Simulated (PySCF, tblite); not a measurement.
Isomers of C3H6FOSi (doublet state), one GFN2-xTB conformer each. Single-point energies are computed at B3LYP/pcH-1 (PySCF, gas phase, no added dispersion term), electronic only. GFN2-xTB treats the open shell by occupation alone, and not every SCF solution was tested for stability.

Question: Rank them by B3LYP/pcH-1 energy, lowest first (kcal/mol).
A. `[CH2:1]=[CH:2][CH2:3][O:4][SiH:5][F:6]` (doublet state) with C1–C2–C3–O4 -116°, C2–C3–O4–Si5 70°, C3–O4–Si5–F6 46°
B. `[F:1]/[CH:2]=[CH:3]/[CH:4][O:5][SiH3:6]` (doublet state) with C2–C3–C4–O5 180°, C3–C4–O5–Si6 180°
C. `[F:1]/[CH:2]=[CH:3]/[CH2:4][O:5][SiH2:6]` (doublet state) with C2–C3–C4–O5 0°, C3–C4–O5–Si6 180°, C4–O5–Si6–H 64° and -64°

Answer: A (0.0), B (37.1), C (47.0).

As drawn, the lowest has an Si–F bond, which the highest lacks. GFN2-xTB itself gives, in the same order: 0.0, 20.4, 36.0. Both levels put the same isomer lowest; measured from each level's own lowest isomer, the values differ by up to 16.7 kcal/mol (F/C=C/[CH]O[SiH3]: 20.4 against 37.1).

Q: What happens when harmonic zero-point energies from GFN2-xTB frequencies are added?

A: 
| SMILES | ZPE (kcal/mol) | electronic (kcal/mol) | with ZPE (kcal/mol) |
| --- | --- | --- | --- |
| C=CCO[SiH]F | 52.4 | 0.0 | 0.0 |
| F/C=C/[CH]O[SiH3] | 47.9 | 37.1 | 32.6 |
| F/C=C/CO[SiH2] | 50.3 | 47.0 | 44.9 |

The zero-point energies span 4.5 kcal/mol. The order is unchanged.

Wall-clock times with 12 atoms in the input: PySCF (3 runs), 45 to 56 s each. They ran on one thread of Arm Neoverse V1 or Intel Xeon at 2.7 GHz. Each time covers all that its run computed. The hosts were shared with other jobs, which can slow a run.
